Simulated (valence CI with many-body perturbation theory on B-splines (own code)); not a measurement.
## Level structure of Ra LXXXIV

Calculated by relativistic CI+MBPT: three valence electrons over a frozen Dirac-Fock core [He], radial functions for each j: 11 s, 11 p, 10 d, 8 f, 5 g, 2 h, with the one-electron correlation potential Σ1, the two-electron term Σ2, the three-electron term Σ3, Breit, model QED; selected CI, second order for the rest, scaled by the run's own slope (own B-spline code, finite nucleus).

No measured spectrum was set against this ion. As an estimate, large intervals hold to a few tenths of a per cent, small ones and those within an open d or f shell to about a per cent.

Levels 1 to 45 of 216, with energies above the lowest level, (2s^2 2p1/2) J=1/2. "Leading %" is the weight of the configuration and term that name the level; weights of strongly mixed levels are sums over their largest components and can fall short. In the jj column 3d3/2^4 stands for four electrons in 3d with j = 3/2. Lifetimes count E1, E2, E3, M1 and M2 decay at the calculated energies, and are blank where another channel may lead or the interval is too uncertain; long ones can be off by a factor of two.

| No. | Configuration | Term | J | E (× 10³ cm⁻¹) | Leading % | Leading jj | g | Lifetime |
| --- | --- | --- | --- | --- | --- | --- | --- | --- |
| 1 | 2s²2p | ²P° | 1/2 | 0.00 | 100 | 2s^2 2p1/2 (100 %) | 0.590 |  |
| 2 | 2s2p² | ⁴P | 1/2 | 3002.6 | 47 | 2s 2p1/2^2 (100 %) | 1.968 | 23.8 ps |
| 3 | 2s²2p | ²P° | 3/2 | 26554 | 99 | 2s^2 2p3/2 (99 %) | 1.281 | 2.20 ps |
| 4 | 2s2p² | ⁴P | 3/2 | 28688 | 89 | 2s 2p1/2 2p3/2 (100 %) | 1.595 | 1.14 ps |
| 5 | 2s2p² | ²D | 5/2 | 29036 | 65 | 2s 2p1/2 2p3/2 (100 %) | 1.279 | 64.0 ps |
| 6 | 2s2p² | ²P | 1/2 | 29818 | 68 | 2s 2p1/2 2p3/2 (100 %) | 1.276 | 13.2 fs |
| 7 | 2s2p² | ²D | 3/2 | 29822 | 60 | 2s 2p1/2 2p3/2 (100 %) | 0.961 | 14.1 fs |
| 8 | 2p³ | ²P° | 3/2 | 32898 | 49 | 2p1/2^2 2p3/2 (99 %) | 1.288 | 18.7 fs |
| 9 | 2s2p² | ⁴P | 5/2 | 55387 | 65 | 2s 2p3/2^2 (100 %) | 1.403 | 58.6 fs |
| 10 | 2s2p² | ²S | 1/2 | 56516 | 68 | 2s 2p3/2^2 (100 %) | 1.908 | 17.1 fs |
| 11 | 2s2p² | ²P | 3/2 | 56520 | 57 | 2s 2p3/2^2 (100 %) | 1.152 | 8.96 fs |
| 12 | 2p³ | ⁴S° | 3/2 | 58927 | 56 | 2p1/2 2p3/2^2 (100 %) | 1.419 | 9.17 fs |
| 13 | 2p³ | ²D° | 5/2 | 59099 | 100 | 2p1/2 2p3/2^2 (100 %) | 1.143 | 9.49 fs |
| 14 | 2p³ | ²P° | 1/2 | 59714 | 100 | 2p1/2 2p3/2^2 (100 %) | 0.590 | 8.77 fs |
| 15 | 2p³ | ²P° | 3/2 | 85926 | 51 | 2p3/2^3 (100 %) | 1.274 | 6.12 fs |
| 16 | 2s²3s | ²S | 1/2 | 130140 | 98 | 2s^2 3s (98 %) | 1.970 | 1.38 fs |
| 17 | 2s²3p | ²P° | 1/2 | 131100 | 97 | 2s^2 3p1/2 (97 %) | 0.644 | 36.7 fs |
| 18 | 2s2p3s | ⁴P° | 1/2 | 132150 | 86 | 2s 2p1/2 3s (99 %) | 2.343 | 1.54 fs |
| 19 | 2s2p3s | ⁴P° | 3/2 | 132420 | 57 | 2s 2p1/2 3s (100 %) | 1.503 | 1.40 fs |
| 20 | 2s2p3s | ²P° | 1/2 | 132760 | 96 | 2s 2p1/2 3s (99 %) | 0.652 | 1.69 fs |
| 21 | 2s2p3p | ⁴D | 1/2 | 132960 | 72 | 2s 2p1/2 3p1/2 (100 %) | 0.242 | 2.19 fs |
| 22 | 2s2p3p | ⁴D | 3/2 | 133220 | 38 | 2s 2p1/2 3p1/2 (100 %) | 1.058 | 887 as |
| 23 | 2s2p3p | ⁴P | 1/2 | 133740 | 44 | 2s 2p1/2 3p1/2 (99 %) | 1.874 | 1.57 fs |
| 24 | 2p²3s | ⁴P | 1/2 | 135690 | 44 | 2p1/2^2 3s (98 %) | 1.973 | 1.73 fs |
| 25 | 2p²3p | ²P° | 1/2 | 136430 | 47 | 2p1/2^2 3p1/2 (98 %) | 0.634 | 559 as |
| 26 | 2s²3p | ²P° | 3/2 | 138940 | 98 | 2s^2 3p3/2 (98 %) | 1.311 | 29.2 fs |
| 27 | 2s²3d | ²D | 3/2 | 139510 | 98 | 2s^2 3d3/2 (98 %) | 0.777 | 257 as |
| 28 | 2s2p3p | ⁴P | 3/2 | 140940 | 31 | 2s 2p1/2 3p3/2 (100 %) | 1.377 | 3.06 fs |
| 29 | 2s2p3p | ²D | 5/2 | 141200 | 38 | 2s 2p1/2 3p3/2 (90 %) | 1.283 | 2.97 fs |
| 30 | 2s2p3p | ²D | 3/2 | 141280 | 42 | 2s 2p1/2 3p3/2 (100 %) | 1.231 | 1.39 fs |
| 31 | 2s2p3p | ²P | 1/2 | 141320 | 45 | 2s 2p1/2 3p3/2 (100 %) | 1.337 | 856 as |
| 32 | 2s2p3d | ⁴F° | 3/2 | 141400 | 68 | 2s 2p1/2 3d3/2 (100 %) | 0.576 | 980 as |
| 33 | 2s²3d | ²D | 5/2 | 141520 | 89 | 2s^2 3d5/2 (89 %) | 1.190 | 334 as |
| 34 | 2s2p3d | ⁴F° | 5/2 | 141690 | 37 | 2s 2p1/2 3d3/2 (100 %) | 0.979 | 1.66 fs |
| 35 | 2s2p3d | ²P° | 3/2 | 141850 | 30 | 2s 2p1/2 3d3/2 (100 %) | 1.118 | 221 as |
| 36 | 2s2p3d | ⁴D° | 1/2 | 141890 | 52 | 2s 2p1/2 3d3/2 (100 %) | 0.446 | 212 as |
| 37 | 2s2p3d | ⁴P° | 5/2 | 143450 | 32 | 2s 2p1/2 3d5/2 (100 %) | 1.287 | 304 as |
| 38 | 2s2p3d | ²F° | 7/2 | 143730 | 42 | 2s 2p1/2 3d5/2 (100 %) | 1.205 | 308 as |
| 39 | 2s2p3d | ²P° | 3/2 | 143840 | 37 | 2s 2p1/2 3d5/2 (93 %) | 1.139 | 323 as |
| 40 | 2s2p3d | ²F° | 5/2 | 143840 | 44 | 2s 2p1/2 3d5/2 (100 %) | 1.074 | 307 as |
| 41 | 2p²3p | ²P° | 3/2 | 144440 | 34 | 2p1/2^2 3p3/2 (92 %) | 1.303 | 1.07 fs |
| 42 | 2p²3d | ²D | 3/2 | 144840 | 44 | 2p1/2^2 3d3/2 (98 %) | 0.775 | 1.61 fs |
| 43 | 2p²3d | ²D | 5/2 | 146910 | 37 | 2p1/2^2 3d5/2 (98 %) | 1.179 | 310 as |
| 44 | 2s2p3s | ⁴P° | 5/2 | 158800 | 100 | 2s 2p3/2 3s (100 %) | 1.548 | 2.09 fs |
| 45 | 2s2p3s | ²P° | 3/2 | 159090 | 75 | 2s 2p3/2 3s (100 %) | 1.370 | 1.20 fs |

The ionisation energy to 2s² ¹S0 of the next ion comes out as 28359 eV (NIST: 28370 ± 190 eV (theoretical)). All 216 levels together are meant to be complete up to 202870 × 10³ cm⁻¹.

A run of the calculation behind this took 1.7 min (wall time) on one thread of Arm Neoverse V2. The host was shared with other jobs, which can slow a run.
